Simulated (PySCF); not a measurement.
Ionisation energy of At⁺ by level of theory

At⁺ [Xe] 4f14 5d10 6s2 6p4 (3P) → At²⁺ [Xe] 4f14 5d10 6s2 6p3 (4S), as a difference of total energies. All numbers are calculated (PySCF 2.14, scalar relativity by spin-free X2C-1e, in x2c-QZVPPall (16s10p9d6f1g, 142 functions)). Correlated levels: valence: [Xe] 4f14 5d10 frozen; valence and next inner shell: [Kr] 4d10 4f14 frozen. The calculations carry no spin-orbit coupling.

```csv
method,ionisation energy (eV)
UHF,16.654
LDA,18.087
PBE,17.738
PBE0,17.739
r2SCAN,17.679
MP2 (valence),17.377
SCS-MP2 (valence and next inner shell),17.582
```

Problem. Estimate what MP2 (valence and next inner shell) gives.

Solution. 17.575 eV, closest to SCS-MP2 (valence and next inner shell) among the rows shown.

Problem. Estimate what SCS-MP2 (valence) gives.

Solution. 17.457 eV, closest to MP2 (valence) among the rows shown.

Spin-orbit coupling is strong in these open shells (close to jj coupling). The scalar numbers leave it out and a first-order estimate fails, so it can dominate the gap to the real levels.

For comparison: 17.88 ± 0.02 eV (semi-empirical (NIST evaluation); NIST Atomic Spectra Database, ionization energies).
